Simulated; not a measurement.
Values are calculated unless marked as measured or tabulated.
Fractional charge and spin in the 6p shell of nobelium: the spin-up occupation runs from 2 to 3 and the spin-down occupation from 2 to 3; the fullest corner is No3+, [Hg] 5f(up 6.5, down 6.5) 6p(up 3, down 3). Level of theory: scalar-relativistic Kohn-Sham, PBE, spin-polarised, spherical densities, finite nucleus; Fermi nuclear charge, rms radius of each element as measured or else 0.836 A^(1/3) + 0.57 fm (a radial shooting solver on a logarithmic mesh with Libxc functionals). Energy (eV) minus the two flat planes that join the four corners (they meet along the diagonal where the two added fractions sum to one electron); zero is where a piecewise linear energy would lie.

\begin{tabular}{lrrr}
down \ up & 2 & 2.5 & 3 \\ \hline
2 & 0.000 & -1.748 & 0.000 \\
2.5 & -1.748 & 0.203 & -1.678 \\
3 & 0.000 & -1.678 & 0.000 \\
\end{tabular}

Corners above the fullest one (they belong to No4+ and the next ion): (up 3, down 2) 61.230 eV, (up 2, down 3) 61.230 eV, (up 2, down 2) 136.98 eV. With half an added electron in each spin the energy lies 0.203 eV from the planes, and with half an added electron in spin up alone -1.748 eV. The planes are only a guide here: the flat-plane condition holds for ground states with one frontier orbital, while this shell lies below other occupied shells, so the corners above the fullest one are inner-hole states and not the ground states of those ions.

Run times: 6 timed runs behind this took 0.32 to 0.33 s of wall time each (median 0.33 s), on one thread (processor not recorded).
